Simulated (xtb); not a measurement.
Input for xtb:
```
$ xtb mol.xyz --gfn 1 --chrg 1 --json

# file mol.xyz
10

O     -1.50163690    -0.03679460    -1.28087921
S     -0.81441371     0.07626905    -0.06332693
O     -1.20640698    -0.96777719     0.99251032
O     -0.95216872     1.44206462     0.62522922
C      1.07881954    -0.12694081    -0.08611951
F      1.48647616     0.01720548     1.14185455
F      1.55578318     0.80370194    -0.86729596
F      1.33138878    -1.32325958    -0.54312831
H     -1.95761827    -1.57561919     0.90910466
H     -1.56581189     2.13818618     0.34308804
```

**Question.** What does this run give for the total energy, partial charges in atom order?

**Answer.** 
The total energy comes out as -35.767791 Ha and the partial charges in atom order is O1 -0.22, S2 0.57, O3 -0.33, O4 -0.33, C5 0.75, F6 -0.13, F7 -0.14, F8 -0.14, H9 0.48, H10 0.48.
